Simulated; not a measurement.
Reaction (ligand exchange at a B–N bond): `B[N]([GeH3])CC` + `[CH3][AlH][OH]` → `B[O][AlH][CH3]` + `CC[NH][GeH3]`

Calculated with an electronic-structure code (gas phase, PBE0-D4/def2-TZVP geometries, no zero-point term in ΔE). CBS: MP2 limit from def2 TZ/QZ plus the TZ coupled-cluster correction, frozen cores. DFT in def2-TZVPP. B3LYP here is the variant with VWN-RPA as its local correlation; programs differ in this. HSE06 is defined as in plane-wave codes. For Ge outer-core shells are correlated without core-valence functions, which leaves a few kJ/mol of doubt a bond. Scalar relativity is left out up to krypton. One conformer a species, not always the lowest.

| level | ΔE (kJ/mol) | difference from CCSD(T)/CBS |
| --- | --- | --- |
| LDA (SPW92) | 22.7 | 7.3 |
| PBE-D4 | 16.8 | 1.4 |
| revPBE-D4 | 18.1 | 2.7 |
| BLYP-D4 | 11.9 | -3.5 |
| r2SCAN-D4 | 11.0 | -4.4 |
| B97M-V | 6.3 | -9.1 |
| PBE0-D4 | 13.3 | -2.1 |
| B3LYP-D4 | 9.0 | -6.4 |
| r2SCANh-D4 | 10.3 | -5.1 |
| r2SCAN0-D4 | 9.3 | -6.1 |
| HSE06-D4 | 13.1 | -2.3 |
| BHLYP-D4 | 4.1 | -11.3 |
| ωB97X-V | 9.8 | -5.6 |
| ωB97M-V | 12.3 | -3.1 |
| B2PLYP | 7.6 | -7.8 |
| PBE-QIDH | 12.6 | -2.8 |
| PBE | 11.9 | -3.5 |
| revPBE | 6.3 | -9.1 |
| BLYP | 1.6 | -13.8 |
| r2SCAN | 9.8 | -5.6 |
| PBE0 | 9.1 | -6.3 |
| B3LYP | 1.1 | -14.3 |
| r2SCANh | 9.0 | -6.4 |
| r2SCAN0 | 7.9 | -7.5 |
| HSE06 | 9.1 | -6.3 |
| BHLYP | -2.2 | -17.6 |
| CAM-B3LYP | 2.8 | -12.6 |
| LC-ωPBE | 8.8 | -6.6 |
| HF/def2-SVP | -21.8 | -37.2 |
| CCSD(T)/def2-SVP | 5.3 | -10.1 |
| HF/def2-TZVPP | -15.2 | -30.6 |
| MP2/def2-TZVPP | 19.8 | 4.4 |
| CCSD/def2-TZVPP | 12.3 | -3.1 |
| CCSD(T)/def2-TZVPP | 16.8 | 1.4 |
| HF/def2-QZVPP | -16.2 | -31.6 |
| MP2/def2-QZVPP | 18.7 | 3.3 |
| SCS-MP2/def2-QZVPP | 12.6 | -2.8 |
| HF/CBS(def2) | -16.4 | -31.8 |
| MP2/CBS(def2) | 18.4 | 3.0 |
| CCSD/CBS(def2) | 10.9 | -4.5 |
| CCSD(T)/CBS | 15.4 | 0 |

Largest T1 diagnostic among the species: 0.013.

The D4 term adds +7.9 kJ/mol with B3LYP and +4.3 kJ/mol with PBE0; it sums over pairs of atoms, weighted by their polarisabilities, and B3LYP, whose exchange is more repulsive, gets the larger term. Leaving LDA and LC-ωPBE aside and taking each functional with its dispersion term where it has one, the values spread over 14.0 kJ/mol, from BHLYP-D4 to revPBE-D4. LDA lies +10.9 kJ/mol from PBE without D4. From BLYP to BHLYP (50 % exact exchange), in def2-TZVPP and without D4, ΔE moves by −3.8 kJ/mol.

CCSD(T)/CBS has its own doubt, a few kJ/mol and more with outer-core shells, so smaller differences from it don't rank the levels.

Wall-clock times of runs on species here (8 to 15 atoms): CCSD(T)/def2-SVP single point (4 runs), 1.9 to 6 s each on 2 threads, plus one NVIDIA H100 GPU for 2 of the runs; PBE-D4/def2-TZVPP single point (4 runs), 3.1 to 6 s each on 2 threads, plus one NVIDIA H100 GPU for one of the runs; wB97X-V/def2-TZVPP single point (4 runs), 8 to 11 s each on 2 threads, plus one NVIDIA H100 GPU for one of the runs; PBE0-D4/def2-TZVP vibrational analysis (4 runs), 75 s to 2.6 min each on 2 threads, plus one NVIDIA H100 GPU for 2 of the runs. They ran on AMD EPYC 7R13 or Arm Neoverse V1 (where recorded). Some hosts and some GPUs were shared with other jobs. The program was a development build.
